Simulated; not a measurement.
Consider the formal exchange of groups at the Al–H bond: `N=[CH][AlH2]` + `CCS` → `[CH3][AlH][CH]=N` + CH₃SH.

Computed with an electronic-structure code on PBE0-D4/def2-TZVP structures; ΔE is electronic, products minus reactants. CCSD(T)/CBS adds triple-zeta CCSD(T) − MP2 to the extrapolated MP2 energy (def2 sets, frozen cores). This one scheme is used for every species. Functionals use def2-TZVPP. Each species was taken in one conformer, which may not be the lowest.

`N=[CH][AlH2]`:

Z-matrix (Å, degrees):
```
C
Al 1 1.979
N 1 1.277 2 115.2
H 1 1.104 2 124.3 3 -179.7
H 2 1.590 1 119.4 3 178.1
H 2 1.580 1 118.7 3 -1.8
H 3 1.025 1 112.2 2 -179.7
```

`CCS`:

```xyz
9

C    -0.589   -0.621    0.442
C    -0.113    0.586   -0.339
S     1.497    0.361   -1.141
H    -0.636   -1.505   -0.196
H    -1.584   -0.440    0.859
H     0.086   -0.842    1.272
H    -0.792    0.805   -1.167
H    -0.078    1.479    0.287
H     2.210    0.177   -0.017
```

`[CH3][AlH][CH]=N`:

```xyz
10

C     0.696    0.934   -1.314
Al    0.565   -0.715   -0.296
C    -0.689   -0.793    1.241
N    -1.358    0.275    1.449
H     1.714    1.336   -1.287
H     0.015    1.692   -0.921
H     0.458    0.769   -2.370
H     1.423   -2.012   -0.641
H    -0.832   -1.673    1.891
H    -1.993    0.186    2.249
```

CH₃SH:

```xyz
6

C    -0.480    0.031    0.098
S     1.206   -0.570    0.337
H    -0.546    1.108    0.249
H    -1.089   -0.463    0.856
H    -0.865   -0.237   -0.885
H     1.774    0.132   -0.656
```

```
             level  ΔE (kJ/mol)  difference from CCSD(T)/CBS
       LDA (SPW92)        -42.3                          1.1
            PBE-D4        -45.7                         -2.3
         revPBE-D4        -42.0                          1.4
         r2SCAN-D4        -48.4                         -5.0
           PBE0-D4        -44.8                         -1.4
        r2SCANh-D4        -47.9                         -4.5
           ωB97M-V        -45.8                         -2.4
            B2PLYP        -44.9                         -1.5
              PBE0        -45.4                         -2.0
           LC-ωPBE        -45.7                         -2.3
     HF/def2-TZVPP        -37.5                          5.9
   CCSD/def2-TZVPP        -41.9                          1.5
CCSD(T)/def2-TZVPP        -42.2                          1.2
    MP2/def2-QZVPP        -44.1                         -0.7
SCS-MP2/def2-QZVPP        -41.1                          2.3
     MP2/CBS(def2)        -44.6                         -1.2
       CCSD(T)/CBS        -43.4                            0
```

Largest T1 diagnostic among the species: 0.012.

In def2-TZVPP, CCSD(T) changes the Hartree–Fock value by −4.7 kJ/mol (the triples alone add −0.3 kJ/mol) and MP2 changes it by −5.8 kJ/mol. From BLYP to BHLYP (50 % exact exchange), in def2-TZVPP and without D4, ΔE moves by +3.8 kJ/mol. At CCSD(T), def2-SVP lies +15.6 kJ/mol from the extrapolated value and def2-TZVPP +1.3 kJ/mol.

CCSD(T)/CBS has its own doubt, a few kJ/mol and more with outer-core shells, so smaller differences from it don't rank the levels.

Wall times of runs on species here (6 to 10 atoms): CCSD(T)/def2-SVP single point (4 runs), 0.2 to 2.5 s each; PBE0-D4/def2-TZVPP single point (4 runs), 0.35 to 2.6 s each; r2SCAN-D4/def2-TZVPP single point (4 runs), 0.65 to 4.8 s each; wB97M-V/def2-TZVPP single point (4 runs), 1.1 to 11 s each; PBE0-D4/def2-TZVP relaxation (4 runs), 2.7 to 63 s each; PBE0-D4/def2-TZVP vibrational analysis (4 runs), 7.5 s to 2 min each. They ran on 2 to 4 threads of various Arm Neoverse and Intel Xeon processors. The hosts were shared, and the program was a development build.
